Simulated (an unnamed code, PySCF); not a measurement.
Species: CHNO, charge 0, multiplicity 3. SMILES of the parent species: N=C=O
Structure (B3LYP-D3(BJ)/def2-TZVP (unnamed code) minimum search):
```xyz
4

N     -1.1108     0.2803     0.0806
C      0.0720    -0.4387     0.0033
O      1.1241     0.0896    -0.1842
H     -1.6493    -0.0469     0.8900
```
Charge 0, spin multiplicity 3.

Dipole moments at this geometry, in debye (magnitudes).

| level | program | dipole (D) |
|---|---|---|
| HF/def2-TZVPD | PySCF | 2.74 |
| SVWN5/def2-TZVPD | unnamed code | 2.09 |
| PBE/def2-TZVPD | unnamed code | 2.07 |
| BLYP/def2-TZVPD | unnamed code | 2.07 |
| revPBE/def2-TZVPD | unnamed code | 2.06 |
| BP86/def2-TZVPD | PySCF | 2.07 |
| M06-L/def2-TZVPD | PySCF | … |
| B3LYP/def2-TZVPD | unnamed code | 2.24 |
| PBE0/def2-TZVPD | PySCF | 2.28 |
| BHLYP/def2-TZVPD | unnamed code | 2.46 |
| r2SCANh/def2-TZVPD | unnamed code | 2.28 |
| M06-2X/def2-TZVPD | PySCF | 2.36 |
| wB97X-V/def2-TZVPD | unnamed code | 2.31 |
| CCSD(T)/aug-cc-pVDZ | unnamed code | … |

Q: What belongs in the gaps?

A: 
- M06-L/def2-TZVPD, dipole (D): 2.13
- CCSD(T)/aug-cc-pVDZ, dipole (D): 2.20
